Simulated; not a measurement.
Reactions of `P[SeH]`.

Gas-phase electronic energies from the program, PBE0-D4/def2-TZVP geometries. CCSD(T)/CBS adds triple-zeta CCSD(T) − MP2 to the extrapolated MP2 energy (def2 sets, frozen cores). This one scheme is used for every species. DFT in def2-TZVPP. def2 core potentials past Kr. For Se, Sn outer-core shells are correlated without core-valence functions, which leaves a few kJ/mol of doubt a bond. Scalar relativity is left out up to krypton. One conformer a species, not always the lowest. Close contacts that the SMILES don't draw, and that count in the energies: Se···Al 2.65 Å in `[Cl][AlH][O]P[SeH]`.

```tsv
reaction	ωB97M-V (eV)	CCSD(T)/CBS(def2) (eV)
`P[SeH]` + `[SiH3]C[SiH2][SeH]` → `P[Se][SiH2][SeH]` + `C[SiH3]`	-0.59	-0.63
`P[SeH]` + `C=CCN` → `C=CC(N)[SeH]` + PH₃	0.46	0.44
`P[SeH]` + `BN([SiH3])CC` → `CCN([SiH3])P` + `B[SeH]`	0.86	0.82
`P[SeH]` + `[AlH2][SiH3]` → `[SiH3][AlH][PH2]` + H₂Se	-0.39	-0.42
`P[SeH]` + `BC[O][AlH][Cl]` → `[Cl][AlH][O]P[SeH]` + `BC`	-1.45	-1.50
`P[SeH]` + `[SH][SnH3]` → `[SH][SnH2][SeH]` + PH₃	-0.67	-0.74
`P[SeH]` + `C#C[SiH2]CN` → `C#C[SiH2]P` + `NC[SeH]`	0.37	0.32
```

Largest T1 diagnostic: 0.014, for `[SiH3][AlH][PH2]`.

Wall times of runs on species here: PBE0-D4/def2-TZVP vibrational analysis (17 runs), 4.5 s to 7.7 min each. They ran on 2 to 4 threads of various AMD EPYC, Arm Neoverse and Intel Xeon processors (where recorded). Some shared hosts; development build.
